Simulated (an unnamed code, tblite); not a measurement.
Forces on RuCp(CO)2(eta1-allyl) (C₁₀H₁₀O₂Ru) at its PBE-D4/def2-SVP geometry. The state is a singlet with charge 0.

In the def2 sets Ru takes a core potential; there is no spin–orbit coupling. The xTB rows come from tblite. Single mean-field runs in def2-TZVP are fitted with def2-universal-jkfit. The restricted singlet is unstable towards broken spin symmetry in Hartree–Fock (as tested in another run); at PBE0-D4/def2-TZVP this wasn't settled.

GFN2-xTB (tblite), largest force 1.89 eV/Å:

```xyz
23
positions Å, forces eV/Å
Ru   -0.335    0.385    0.395   -0.013   -0.124    0.081
C    -1.948    0.170    2.007    0.438   -0.269   -0.240
C    -0.672    0.134    2.645   -0.082   -0.265   -0.501
C     0.040   -1.027    2.158   -0.313    0.572   -0.571
C    -0.815   -1.704    1.232   -0.013    0.487    0.076
C    -2.038   -0.969    1.120    0.670    0.552   -0.083
H    -2.729    0.923    2.168    0.259   -0.481    0.103
H    -0.299    0.854    3.384   -0.260   -0.465   -0.158
H     1.040   -1.351    2.470   -0.547   -0.020    0.116
H    -0.564   -2.616    0.678   -0.232    0.199    0.476
H    -2.902   -1.241    0.502    0.233   -0.041    0.503
C     1.173    1.463    0.424    1.318    0.921    0.057
O     2.122    2.136    0.494   -1.500   -1.050   -0.113
C    -1.209    1.562   -0.738   -0.837    1.056   -0.984
O    -1.808    2.309   -1.407    0.966   -1.195    1.094
C     0.497   -0.657   -1.314    0.081    0.011   -0.099
C     1.045    0.195   -2.395    0.613    0.281   -0.271
C     2.354    0.377   -2.670   -0.499   -0.132    0.215
H    -0.358   -1.263   -1.679    0.281    0.242   -0.005
H     1.276   -1.329   -0.899   -0.161    0.245   -0.222
H     0.302    0.735   -3.012    0.404   -0.396    0.356
H     3.140   -0.128   -2.082   -0.581    0.386   -0.467
H     2.686    1.041   -3.482   -0.228   -0.513    0.636
```

PBE-D4/def2-TZVP (unnamed code), largest force 0.49 eV/Å:

```
Ru -0.034 0.057 0.052
C -0.028 0.041 0.034
C -0.006 0.046 0.044
C 0.054 -0.048 0.020
C 0.010 -0.027 -0.013
C -0.053 -0.038 -0.031
H 0.260 -0.233 -0.066
H -0.115 -0.223 -0.253
H -0.317 0.112 -0.107
H -0.071 0.304 0.158
H 0.282 0.096 0.190
C 0.341 0.264 0.016
O -0.406 -0.279 -0.024
C -0.188 0.275 -0.238
O 0.243 -0.299 0.276
C 0.084 -0.254 -0.150
C 0.162 0.123 -0.150
C -0.133 -0.031 0.035
H 0.238 0.150 0.081
H -0.197 0.171 -0.131
H 0.215 -0.150 0.180
H -0.238 0.156 -0.180
H -0.105 -0.212 0.257
```

PBE0-D4/def2-TZVP (unnamed code), largest force 2.37 eV/Å:

```
Ru -0.090 -0.127 0.112
C 0.259 -0.116 -0.046
C -0.121 -0.104 -0.236
C -0.188 0.097 -0.167
C -0.034 0.290 0.090
C 0.251 0.089 0.053
H 0.448 -0.412 -0.104
H -0.205 -0.393 -0.431
H -0.558 0.188 -0.181
H -0.128 0.529 0.286
H 0.489 0.160 0.339
C 1.716 1.221 0.093
O -1.937 -1.367 -0.136
C -1.017 1.312 -1.172
O 1.202 -1.494 1.332
C 0.010 -0.244 0.020
C 0.544 0.223 -0.299
C -0.495 -0.081 0.117
H 0.458 0.275 0.134
H -0.374 0.319 -0.252
H 0.403 -0.272 0.314
H -0.434 0.264 -0.315
H -0.200 -0.360 0.448
```

Wall time of the runs with 23 atoms in the input: PBE-D4/def2-TZVP single point in the unnamed code, 2.8 s on one NVIDIA H100 GPU, with 2 threads; PBE0-D4/def2-TZVP single point in the unnamed code, 3.4 s on one NVIDIA H100 GPU, with 2 threads. They ran on 2 threads of AMD EPYC 7R13, plus one NVIDIA H100 GPU. The times give a sense of scale, and aren't a controlled comparison. The hosts and some GPUs were shared, so the times are rough. The unnamed code was a development build.
